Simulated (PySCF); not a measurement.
## Ra⁺: excitation energy

Ra⁺ [Rn] 7s1 (2S) → Ra⁺ [Rn] 7p1 (2P), as a difference of total energies. Computed with PySCF 2.14 in aug-cc-pwCVTZ-X2C (12s11p9d5f, 125 functions), with scalar relativity by spin-free X2C-1e. The calculations carry no spin-orbit coupling.

| method | excitation energy (cm⁻¹) | error (cm⁻¹) |
| --- | --- | --- |
| UHF | 21959 | -2630 |
| TPSS | 21378 | -3211 |
| B3LYP | 23668 | -922 |

Reference: 24590 cm⁻¹ (measured; NIST levels, between the centres of gravity of the two terms).
